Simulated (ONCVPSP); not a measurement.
Pseudopotential generation for cadmium: ONCV, LDA (Perdew-Zunger), scalar-relativistic.

cadmium, optimised norm-conserving Vanderbilt (ONCV), made with ONCVPSP 4.0.1 (LDA (Perdew-Zunger), scalar-relativistic). Core [Kr], reference 4d10 5s2. Waves: 5s: rc 1.80 bohr, ncon 3, nbas 7, qcut 3.3 1/bohr, 1 projector; p scattering state at 0.4 Ha: rc 1.95 bohr, ncon 3, nbas 7, qcut 4.7 1/bohr, 2 projectors, debl 2 Ha; 4d: rc 1.70 bohr, ncon 4, nbas 8, qcut 9.4 1/bohr, 2 projectors, debl 2.2 Ha. Local part: polynomial inside 1.10 bohr (lpopt 5, dvloc0 0 Ha). Core correction: polynomial model core, fcfact 0.4.

All-electron outer shells of the reference configuration (LDA (Perdew-Zunger), scalar-relativistic, ld1.x):

| shell | level (eV) | outermost node (bohr) | outermost maximum (bohr) |
| --- | --- | --- | --- |
| 4p | -66.99 | 0.43 | 0.84 |
| 4d | -11.90 | 0.42 | 0.98 |
| 5s | -5.96 | 1.07 | 2.32 |

What the tests gave:

```json
{
 "Cutoffs needed": "31 Ha and 36 Ha (the cutoffs (Ha) at which the residual kinetic energy of the hardest occupied pseudo-wave falls to 1 and 0.1 mHa per electron)",
 "Ghost test": "ghosts flagged at negative energy: s at -238.6 eV, p at -30.3 eV; GHOST(+) flags only above 600 eV; a true bound ghost makes a file unfit for plane-wave use",
 "Configuration tests": "3 of 4 tests not solved or not reliable",
 "rms error of d²Exc/dni dnj": "6.02 mHa without and 0.99 mHa with the model core"
}
```

Generation and tests took about 2.4 s on one core of a shared server CPU.
